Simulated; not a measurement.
All-electron atom: Rn II in [Hg] 6p4.5 7s0.5 (fractional occupations, a model configuration). Calculated with a radial shooting solver on a logarithmic mesh with Libxc functionals: Dirac Kohn-Sham, BP86, spin-unpolarised, spherical densities, point nucleus; open shells are shared between the two j in proportion to 2j + 1.

Unscreened Slater integrals over Kohn-Sham orbitals (cm^-1). Large and small components are both included. Empty in this configuration: 6d3/2.

integral          value
F0(7s1/2,7s1/2)   41926
F0(7s1/2,6p3/2)   50760
G1(7s1/2,6p3/2)  6699.1
F0(7s1/2,6p1/2)   51587
G1(7s1/2,6p1/2)  4289.8
F0(7s1/2,6s1/2)   52463
G0(7s1/2,6s1/2)  2360.7
F0(7s1/2,6d3/2)   44529
G2(7s1/2,6d3/2)   19480
F0(6p3/2,6p3/2)   82549
F2(6p3/2,6p3/2)   44865
F0(6p3/2,6p1/2)   87245
G2(6p3/2,6p1/2)   45554
F0(6p3/2,6s1/2)   92185
G1(6p3/2,6s1/2)   54223
F0(6p3/2,6d3/2)   58671
F2(6p3/2,6d3/2)   25665
G1(6p3/2,6d3/2)   26831
G3(6p3/2,6d3/2)   16574
F0(6p1/2,6p1/2)   93186
F0(6p1/2,6s1/2)   99654
G1(6p1/2,6s1/2)   67155
F0(6p1/2,6d3/2)   59980
G1(6p1/2,6d3/2)   20882
F0(6s1/2,6s1/2)  108100
F0(6s1/2,6d3/2)   61228
G2(6s1/2,6d3/2)   10696
F0(6d3/2,6d3/2)   48661
F2(6d3/2,6d3/2)   25324

Time and hardware: the run behind this took 0.25 s of wall time on one thread (processor not recorded).
